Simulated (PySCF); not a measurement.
Caution: the highest occupied level lies above zero, a sign of self-interaction error and of too few diffuse functions. Caution: the restricted solution is unstable towards spin-unrestricted or complex orbitals, so a lower solution exists.

```xyz
3

B     -0.0020     0.5234     0.0000
H     -0.9681    -0.2655     0.0000
H      0.9702    -0.2579     0.0000
```

Charge -1, multiplicity 1.

**Question.** Give the Mulliken and meta-Löwdin atomic charges from PBE0-D3(BJ)/def2-TZVPD (PySCF).

**Answer.** 
```
atom  Mulliken (e)  meta-Löwdin (e)
----  ------------  ---------------
B1           -0.85            -0.85
H2           -0.07            -0.07
H3           -0.07            -0.07
```
